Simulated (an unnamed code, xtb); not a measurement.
PBE against B3LYP (VWN5) for C2H4AlN, multiplicity 1. Each level is taken at its own relaxed geometries (xtb for GFN2-xTB; the unnamed code for the rest; where no basis is named, def2-TZVP; correlated levels with the program's default frozen cores; DFT functionals carry a dispersion term only where D3 is named).

The structure compared is the lowest at B3LYP (VWN5) among those that both levels reach and that pass the checks made (modes over 15 cm⁻¹, clear bonding, no singlet with degenerate open orbitals and, where defined, T1 under 0.022 for singlets or 0.03 for open shells and <S²> within 0.1 of the pure value). Its geometry at B3LYP (VWN5):

```xyz
8

N      0.3209     1.5414    -0.1947
C     -0.6931     0.7815     0.0103
C     -0.4496    -0.7309     0.1302
Al     1.3542    -0.0012    -0.1723
H     -1.7122     1.1901     0.0993
H     -0.9658    -1.3090    -0.6402
H     -0.7441    -1.1353     1.1018
H      2.8896    -0.3367    -0.3342
```
Charge 0, spin multiplicity 1.

```json
[
 {"quantity": "C=N[C][AlH2] (C2v) above formed C–Al (bonds: 2 Al–C, 1 Al–H, 1 Al–N, 1 C–C, 3 C–H, 1 C–N) (Cs) (kcal/mol)", "GFN2-xTB": "11.4", "PBE": "22.8", "B3LYP (VWN5)": "22.1", "MP2": "-", "PBE − B3LYP (VWN5)": "+0.8"},
 {"quantity": "lost C–Al; formed C–C (bonds: 1 Al–C, 1 Al–H, 1 C–C, 2 C–H, 1 C–N, 1 H–N) (Cs) above formed C–Al (bonds: 2 Al–C, 1 Al–H, 1 Al–N, 1 C–C, 3 C–H, 1 C–N) (Cs) (kcal/mol)", "GFN2-xTB": "-", "PBE": "36.9", "B3LYP (VWN5)": "38.9", "MP2": "-", "PBE − B3LYP (VWN5)": "-1.9"},
 {"quantity": "[CH2][C](N)=[Al] (C1) above formed C–Al (bonds: 2 Al–C, 1 Al–H, 1 Al–N, 1 C–C, 3 C–H, 1 C–N) (Cs) (kcal/mol)", "GFN2-xTB": "42.6", "PBE": "6.6", "B3LYP (VWN5)": "7.6", "MP2": "13.6", "PBE − B3LYP (VWN5)": "-1.1"},
 {"quantity": "[CH3][Al]1[CH][N]1 (Cs) above formed C–Al (bonds: 2 Al–C, 1 Al–H, 1 Al–N, 1 C–C, 3 C–H, 1 C–N) (Cs) (kcal/mol)", "GFN2-xTB": "-", "PBE": "12.1", "B3LYP (VWN5)": "12.4", "MP2": "14.0", "PBE − B3LYP (VWN5)": "-0.2"},
 {"quantity": "mean Al–H bond (Å)", "GFN2-xTB": "1.536", "PBE": "1.598", "B3LYP (VWN5)": "1.580", "MP2": "1.576", "PBE − B3LYP (VWN5)": "+0.018"},
 {"quantity": "shortest C–Al bond (Å)", "GFN2-xTB": "2.021", "PBE": "1.976", "B3LYP (VWN5)": "1.969", "MP2": "1.970", "PBE − B3LYP (VWN5)": "+0.007"},
 {"quantity": "longest C–Al bond (Å)", "GFN2-xTB": "2.216", "PBE": "2.196", "B3LYP (VWN5)": "2.199", "MP2": "2.202", "PBE − B3LYP (VWN5)": "-0.003"},
 {"quantity": "mean C–C bond (Å)", "GFN2-xTB": "1.516", "PBE": "1.535", "B3LYP (VWN5)": "1.537", "MP2": "1.534", "PBE − B3LYP (VWN5)": "-0.001"},
 {"quantity": "mean C–H bond (Å)", "GFN2-xTB": "1.093", "PBE": "1.105", "B3LYP (VWN5)": "1.096", "MP2": "1.095", "PBE − B3LYP (VWN5)": "+0.009"},
 {"quantity": "mean N–Al bond (Å)", "GFN2-xTB": "1.861", "PBE": "1.872", "B3LYP (VWN5)": "1.857", "MP2": "1.864", "PBE − B3LYP (VWN5)": "+0.015"},
 {"quantity": "mean N–C bond (Å)", "GFN2-xTB": "1.277", "PBE": "1.294", "B3LYP (VWN5)": "1.284", "MP2": "1.296", "PBE − B3LYP (VWN5)": "+0.011"},
 {"quantity": "highest mode (cm⁻¹)", "GFN2-xTB": "2951", "PBE": "3029", "B3LYP (VWN5)": "3080", "MP2": "3144", "PBE − B3LYP (VWN5)": "-50"}
]
```

A dash: that level gave no like point that passes the checks.

Energy differences are electronic, without zero-point terms. The ab initio and DFT runs are restricted. MP2 started from a stationary point reached with B3LYP (VWN5)/def2-TZVP. Only some starts were tried; other isomers or loose complexes may lie lower. Modes are matched by rank, not by symmetry. 

B3LYP (VWN5) is itself an approximate functional, so these are differences between two approximations. Differences are taken before rounding.
The multiplicity was held at 1; other spin states were not compared, and one may lie lower.
Bonds are judged by distance (1.2 times the sum of covalent radii, 1.32 for bridging hydrogen, 1.5 where pieces are held stiffly; atoms across a flat four-ring of two O, N, S or halogen bridges, and doubly bridged s-block atoms, are not joined).
